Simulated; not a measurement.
A set of 12 reactions (atomization), with CCSD(T)/CBS values in kJ/mol:

```
                                                         reaction      ΔE
                         `CCCC(=O)N(C)C` → 6 C• + 13 H• + N• + O•  8502.3
                  `B[SiH2][GeH2][SiH3]` → B• + Ge• + 9 H• + 2 Si•  3745.3
                    `F[SiH](F)N[SiH3]` → 2 F• + 5 H• + N• + 2 Si•  3653.2
             `[I][Al]1[NH]C[O]1` → Al• + C• + 3 H• + I• + N• + O•  2938.6
           `[AlH2][CH2][SiH2]CCl` → Al• + 2 C• + Cl• + 8 H• + Si•  4240.1
               `[CH3][In]([CH3])[SiH3]` → 2 C• + 9 H• + In• + Si•  4168.5
        `[ZnH][S][SiH2][TeH]` → 4 H• + S• + Si• + Te• + Zn (atom)  2003.9
`[SiH3][N]([SiH3])[Zn][Cl]` → Cl• + 6 H• + N• + 2 Si• + Zn (atom)  3227.4
      `CC(C)(C)N[Si](Cl)(Cl)Cl` → 4 C• + 3 Cl• + 10 H• + N• + Si•  7317.5
                  `[SiH3]C[SiH2][GaH2]` → C• + Ga• + 9 H• + 2 Si•  3900.3
              `[SiH3][O][InH][SeH]` → 5 H• + In• + O• + Se• + Si•  2608.2
                   `FC(F)[O][GeH3]` → C• + 2 F• + Ge• + 4 H• + O•  3110.2
```

Computed with an electronic-structure code on PBE0-D4/def2-TZVP structures; ΔE is electronic, products minus reactants. CCSD(T)/CBS adds triple-zeta CCSD(T) − MP2 to the extrapolated MP2 energy (def2 sets, frozen cores). This one scheme is used for every species, atoms too. For atomizations the MP2-based limit and the directly extrapolated one differ by several kJ/mol either way, and by 10 to 25 for some Ge, Se and Sn compounds, so smaller differences from it don't rank the levels. Functionals use def2-TZVPP. No spin–orbit coupling; open shells (•) take unrestricted orbitals. Spin–orbit coupling would lower the free atoms: a little for Al, B, C, Cl, F, O, S, Si; clearly for Ga, Ge, Se; strongly for I, In, Te. Elements past krypton have def2 core potentials. Bonds to Ga, Ge, I, In, Se, Te, Zn are less sure, by a few kJ/mol each and by 10 to 20 or more in all where they break to atoms, as the def2 sets lack core-valence functions. Scalar relativity is left out up to krypton. One conformer a species, not always the lowest. Close contacts that the SMILES don't draw, and that count in the energies: Te···Zn 3.02 Å in `[ZnH][S][SiH2][TeH]`.

Give the mean, mean absolute and largest difference (level minus CCSD(T)/CBS, kJ/mol) for: PBE-D4, r2SCAN-D4, ωB97X-V, ωB97M-V, B2PLYP, PBE0, SCS-MP2/def2-TZVPP, CCSD/def2-TZVPP, CCSD(T)/def2-TZVPP, HF/def2-QZVPP, MP2/def2-QZVPP, SCS-MP2/def2-QZVPP, HF/CBS(def2), MP2/CBS(def2). (An estimate is asked.)

Computed: 
```json
{"level": "PBE-D4", "mean": "22.4", "mean absolute": "61.5", "largest": "231.8"}
{"level": "r2SCAN-D4", "mean": "-1.0", "mean absolute": "14.0", "largest": "34.3"}
{"level": "ωB97X-V", "mean": "14.8", "mean absolute": "16.5", "largest": "33.1"}
{"level": "ωB97M-V", "mean": "-2.5", "mean absolute": "16.7", "largest": "39.4"}
{"level": "B2PLYP", "mean": "-69.7", "mean absolute": "69.7", "largest": "-111.7"}
{"level": "PBE0", "mean": "-49.9", "mean absolute": "57.3", "largest": "-101.3"}
{"level": "SCS-MP2/def2-TZVPP", "mean": "-73.7", "mean absolute": "73.7", "largest": "-116.2"}
{"level": "CCSD/def2-TZVPP", "mean": "-165.5", "mean absolute": "165.5", "largest": "-321.3"}
{"level": "CCSD(T)/def2-TZVPP", "mean": "-109.2", "mean absolute": "109.2", "largest": "-198.0"}
{"level": "HF/def2-QZVPP", "mean": "-1093.2", "mean absolute": "1093.2", "largest": "-2271.1"}
{"level": "MP2/def2-QZVPP", "mean": "-2.1", "mean absolute": "40.5", "largest": "-78.2"}
{"level": "SCS-MP2/def2-QZVPP", "mean": "-0.4", "mean absolute": "20.0", "largest": "-27.8"}
{"level": "HF/CBS(def2)", "mean": "-1092.0", "mean absolute": "1092.0", "largest": "-2269.7"}
{"level": "MP2/CBS(def2)", "mean": "42.0", "mean absolute": "57.3", "largest": "141.0"}
```

The largest T1 diagnostic in the set is 0.018, for Al• (customary mark 0.045).

CCSD(T)/CBS is a level of theory with its own doubt, and the functionals carry their triple-zeta basis error, so these figures describe this set and don't rank the functionals.

Wall times of runs on species here (8 to 21 atoms): PBE-D4/def2-TZVPP single point (12 runs), 1.5 to 16 s each on 2 to 4 threads, plus one NVIDIA H100 GPU for 2 of the runs; r2SCAN-D4/def2-TZVPP single point (12 runs), 2.5 to 16 s each on 2 to 4 threads, plus one NVIDIA H100 GPU for 2 of the runs; B97M-V/def2-TZVPP single point (11 runs), 4.2 to 28 s each on 2 to 4 threads, plus one NVIDIA H100 GPU for 2 of the runs; wB97M-V/def2-TZVPP single point (12 runs), 5.5 to 37 s each on 2 to 4 threads, plus one NVIDIA H100 GPU for 2 of the runs; PBE0-D4/def2-TZVP relaxation (12 runs), 11 s to 3.5 min each on 2 to 4 threads, plus one NVIDIA H100 GPU for 2 of the runs; CCSD(T)/def2-TZVPP single point (10 runs), 24 s to 9.6 min each on 2 to 4 threads, plus one NVIDIA H100 GPU for 2 of the runs. They ran on various AMD EPYC, Arm Neoverse and Intel Xeon processors. The hosts and some GPUs were shared, and the program was a development build.
